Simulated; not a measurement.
# Worked example: the step energy

An elementary step of CH7NOSi, singlet (CH₇NOSi ([CH3][SiH]([NH2])[OH]) → CH₄OSi ([CH3][SiH][O]) + NH₃ (still joined by a long Si–N bond); Si–N, O–H broken or loosened, N–H formed or tightened). “Start” and “end” are the PBE0-D4/def2-TZVP structures reached by relaxing down either side of its saddle point, with the molecules still in contact.

Computed with an electronic-structure code (basis: def2-TZVPP and def2-QZVPP); correlated methods freeze the cores.

Energies in eV:

| quantity | end | start |
| --- | --- | --- |
| Hartree–Fock, triple zeta (X = 3) | -12525.89648 | -12527.50123 |
| Hartree–Fock, quadruple zeta (X = 4) | -12526.39145 | -12527.99534 |
| MP2 correlation, X = 3 | -21.01941 | -20.72395 |
| MP2 correlation, X = 4 | -22.55525 | -22.26634 |
| CCSD(T) correlation, X = 3 | -22.72291 | -22.45839 |

Q: Work out the step energy at the basis limit: extrapolate Hartree–Fock as E(X) = E∞ + A exp(−7.88 √X) and the MP2 correlation as E(X) = E∞ + B X^−2.97 (the exponents that Neese and Valeev fitted for def2-TZVPP and QZVPP), then add CCSD(T) − MP2 in triple zeta.

A: Each step is linear, so take the differences first (end − start): Hartree–Fock 1.60475 (X = 3) and 1.60389 (X = 4); MP2 correlation -0.29546 and -0.28891; CCSD(T) correlation -0.26452.
Two points give E∞ = E(4) + w [E(4) − E(3)], with w = 1/(exp(7.88 (2 − √3)) − 1) = 0.1377 for Hartree–Fock and w = 1/((4/3)^2.97 − 1) = 0.7407 for the correlation.
Hartree–Fock: 1.60389 + 0.1377 × (-0.00086) = 1.6038 eV.
MP2 correlation: -0.28891 + 0.7407 × 0.00655 = -0.2841 eV.
CCSD(T) − MP2: -0.26452 − (-0.29546) = 0.0309 eV.
Sum: 1.6038 + (-0.2841) + 0.0309 = 1.3506 eV, or 31.15 kcal/mol. Plain CCSD(T) in triple zeta gives 1.3402 eV, so the larger basis shifts the result by 0.0104 eV.

The T1 diagnostic stays at or below 0.015.

Labels in which every atom is bracketed show which atoms are joined, not bond orders.

For scale, one of the runs: CCSD(T)/def2-TZVPP, 233 basis functions, launched by `dft run in.yaml --threads 4 --pin off --events-out ev --progress --plain --max-ram 9574MiB`. Hardware: 4 CPU threads of an Arm Neoverse V1, shared host. Wall time 79 s; peak host memory 4.2 GiB.
